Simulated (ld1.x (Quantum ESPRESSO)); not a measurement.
How hard is this gallium TM potential?

- Element: Ga
- Generator: ld1.x (Quantum ESPRESSO) 7.5
- Type: norm-conserving Troullier–Martins (Kleinman–Bylander form)
- Functional: LDA (PZ)
- Relativity: scalar-relativistic
- Frozen core: [Ne]
- Valence charge: 21
- Reference configuration: 3s2 3p6 3d10 4s1.75 4p1.25
- Partial waves: 3s (bound): rc 0.60 bohr; 3p (bound): rc 0.95 bohr; 3d (bound): rc 1.40 bohr
- Local potential: all-electron potential smoothed inside 0.50 bohr (lloc = -2)
- Core correction: none

Occupied shells without a wave of their own: 4p, 4s. They enter only through the test configuration that unscreens the potential.

The pseudo-atom Hamiltonian at the reference potential is diagonalised in spherical Bessel functions j_l(qr) that vanish at 20 bohr, with q² up to the cutoff. All-electron valence levels (Ry): 3s -10.8728, 4s -0.6961, 3p -7.2878, 4p -0.2163, 3d -1.4619.

Task: How do the lowest levels (Ry) of each channel move with the cutoff, and are there ghosts?

Result:

```
cutoff (Ry)      s #1     s #2     p #1     p #2     d #1    d #2    f #1    f #2  Σ f·Δε (mRy)
          8   -7.9524  -0.4135  -1.6550  -0.0319   0.0478  0.1241  0.1046  0.2274       55487.0
         15   -9.4701  -0.5742  -3.3491  -0.0793   0.0470  0.1208  0.1046  0.2274       41938.3
         25   -9.8573  -0.6547  -5.0516  -0.1293   0.0455  0.1152  0.1046  0.2274       30730.5
         35   -9.8735  -0.6627  -6.1520  -0.1667   0.0406  0.1002  0.1046  0.2274       23986.7
         50  -10.0761  -0.6675  -6.8905  -0.1965  -0.2277  0.0540  0.1046  0.2274       16421.3
         70  -10.4115  -0.6835  -7.2090  -0.2124  -0.9681  0.0507  0.1046  0.2274        6387.3
        100  -10.7200  -0.7005  -7.2848  -0.2177  -1.4012  0.0501  0.1046  0.2274         948.5
        140  -10.8290  -0.7060  -7.2871  -0.2182  -1.4607  0.0501  0.1046  0.2274         112.2
        180  -10.8330  -0.7062  -7.2875  -0.2182  -1.4614  0.0501  0.1046  0.2274          93.3
        260  -10.8558  -0.7094  -7.2878  -0.2182  -1.4619  0.0501  0.1046  0.2274          36.0
        400  -10.8720  -0.7111  -7.2878  -0.2182  -1.4619  0.0501  0.1046  0.2274           0.0
```

Result: no extra level below or beside the all-electron valence levels (s, p, d, f tested); 10 mRy is reached at over 300 Ry and 1 mRy at over 300 Ry.

Timing: the run behind this took 3.3 s of wall time on one thread (processor not recorded).
